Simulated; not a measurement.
A geometry optimisation was started from the structure below. [GaHF3]−, start shape: square planar, trans F/F, F/H.

```xyz
5

Ga     0.0000    -0.0527     0.0000
F      1.8151    -0.0527     0.0000
F      0.0000     1.7624     0.0000
F     -1.8151    -0.0527     0.0000
H      0.0000    -1.6042     0.0000
```
Charge -1, spin multiplicity 1.

Question: Where does a relaxation with PBE0/def2-TZVPD, restricted as run take it?

Answer: After 6 energy evaluations the energy has fallen by 5.71 kJ/mol and the intended bonds are there, in a shape that is square planar, trans F/F, F/H. The end point (C2v): first-order saddle, 247i cm⁻¹. The lowest imaginary mode moves mainly H5. The symmetry of the start probably held the run here.
Displaced along the imaginary mode, the structure relaxes by a further 142.9 kJ/mol and now the bonds are those of the previous point, in a shape that is tetrahedral (now against before: F–Ga 1.81 against 1.80/1.86 Å; sorted bond angles differing by up to 72°). The end point (C3v): minimum.

Final geometry:
```xyz
5

Ga     0.0000    -0.0737     0.0924
F      1.4485    -0.0939    -0.9912
F      0.0000     1.5378     0.9147
F     -1.4485    -0.0939    -0.9912
H      0.0000    -1.2761     1.1219
```

Bonds are judged by distance (1.2 times the sum of covalent radii, 1.32 for bridging hydrogen, 1.5 where pieces are held stiffly; atoms across a flat four-ring of two O, N, S or halogen bridges, and doubly bridged s-block atoms, are not joined).
